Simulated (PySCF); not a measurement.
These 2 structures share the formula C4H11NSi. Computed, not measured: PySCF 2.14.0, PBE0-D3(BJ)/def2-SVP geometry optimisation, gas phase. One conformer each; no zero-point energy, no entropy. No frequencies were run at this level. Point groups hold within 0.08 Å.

Task: Order them by energy at this level, lowest first, and give relative energies in kJ/mol.
A. `[CH3:1][N:2]1[CH2:3][CH2:4][CH2:5][SiH2:6]1` with C1–N2–C3–C4 -169°, N2–C3–C4–C5 -41°, C3–C4–C5–Si6 36°, C4–C5–Si6–N2 -19°
B. `[CH3:1][N:2]([SiH3:3])[CH:4]1[CH2:5][CH2:6]1` with C1–N2–C4–C5 -74°

Result: A (0.0), B (121.5).

As drawn, the lower has an Si–C bond, which the higher lacks; the higher has a three-membered ring, which the lower lacks.

```
         SMILES      E (Eh)  E rel (kJ/mol)  dipole (D)  point group     A, B, C (MHz)
  CN1CCC[SiH2]1  -502.69348             0.0        0.77           C1  4200, 2767, 1806
CN([SiH3])C1CC1  -502.64722           121.5        0.89           C1  4450, 2123, 1564
```

Task: How do the relative energies change in single points at PBE0/pcSseg-1 (no added dispersion term) on the same geometries?

Result: 
| SMILES | PBE0-D3(BJ)/def2-SVP (kJ/mol) | PBE0/pcSseg-1 (kJ/mol) | shift |
| --- | --- | --- | --- |
| CN1CCC[SiH2]1 | 0.0 | 0.0 | 0.0 |
| CN([SiH3])C1CC1 | 121.5 | 120.6 | -0.9 |

Each column counts from its own lowest isomer. The order is unchanged; the largest shift is 0.9 kJ/mol.

Wall-clock times with 17 atoms in the input: PBE0/pcSseg-1 NMR shielding (2 runs), 12 to 17 s each; PBE0-D3(BJ)/def2-SVP geometry optimisation (2 runs), 28 to 37 s each. They ran on one thread of AMD EPYC 9R45 (where recorded). This isn't a like-for-like benchmark. Some hosts were shared with other jobs.
